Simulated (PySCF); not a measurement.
**Dipole moment and polarisability of (H2Al-mu-CCH)2**

Species: (H2Al-mu-CCH)2, C4H6Al2.
Structure used (PBE0-D3(BJ)/def2-SVP), in Å, numbered top down from 1:
```xyz
12
C4H6Al2 angstrom
Al     0.290    1.338   -0.413
H     -0.907    2.374   -0.343
H      1.766    1.642   -0.902
C      0.409    0.381    1.432
C      0.719    0.607    2.597
Al    -0.254   -1.319    0.409
H     -1.726   -1.639    0.898
H      0.959   -2.336    0.329
C     -0.386   -0.349   -1.434
C     -0.724   -0.658   -2.572
H      0.989    0.806    3.622
H     -1.019   -0.930   -3.573
```

Level: PBE0/def2-SVPD (PySCF), static field, nuclei fixed, core orbitals frozen in the response. The polarisability tensor in these axes (au):

```
x    84.02   6.11  10.85
y     6.11  98.44   5.23
z    10.85   5.23 123.88
```

Task: Diagonalise the tensor; give its mean and Δα, where Δα² is half the sum of the squared differences of the eigenvalues.

Result: Principal values 80.03, 98.19 and 128.12 au; mean 102.11 au = 15.13 Å³ = 16.84 × 10⁻⁴⁰ C²·m²/J; Δα = 42.07 au (41 % of the mean).

Task: What is the dipole moment?

Result: 0.19 D at this geometry.

Task: Along which axes do the principal values lie, and how far do the nuclei extend along each?

Result: Largest value along (0.26, 0.22, 0.94), where the nuclei span 7.67 Å; middle along (0.20, 0.94, -0.27), 4.28 Å; least along (0.95, -0.26, -0.20), 2.83 Å. The response follows the extents in order.

Task: Find the Langevin capture rate constant for NO+ (29.998 u) meeting this molecule (108.010 u), k = 2.342 × 10⁻⁹ cm³/s × √(α in Å³ / reduced mass in u).

Result: The reduced mass is 23.48 u, so k = 1.88 × 10⁻⁹ cm³/s.

Task: Orientational against electronic polarisability at 273 K (dilute gas, rigid molecules)?

Result: In Gaussian units μ²/3kT = 0.30 Å³ against 15.13 Å³, a ratio of 0.02; the Debye molar polarisation (4π/3)N_A(α + μ²/3kT) is 38.9 cm³/mol, leaving out the vibrational part.

Task: Sum over states: ᾱ = Σ f/ω², ω in Eh. What share falls to these 15 lowest TDDFT singlets (eV, f)? 4.81, 0.0000; 4.87, 0.0000; 5.46, 0.0409; 5.56, 0.0000; 5.57, 0.0000; 5.86, 0.0000; 5.91, 0.0000; 5.93, 0.0465; 6.20, 0.0471; 6.26, 0.0002; 6.38, 0.0000; 6.71, 0.0004; 6.80, 0.4389; 6.84, 0.0535; 6.85, 0.0013.

Result: They add up to 10.82 au, 10.6 % of the 102.11 au; the largest single term is 7.04 au, from the state at 6.80 eV. Terms in order: 0.00, 0.00, 1.01, 0.00, 0.00, 0.00, 0.00, 0.98, 0.91, 0.00, 0.00, 0.01, 7.04, 0.85, 0.02 au. Higher excitations give the rest. The strengths listed sum to 0.629.

Isolated species at its PBE0-D3(BJ)/def2-SVP geometry (one conformer only).

Cost: the TDDFT PBE0/def2-SVPD run behind this (12 atoms in its input) needed 2 min of wall time on one thread of Arm Neoverse V2, with a peak memory of 0.87 GiB. The host was shared, so the time is rough.
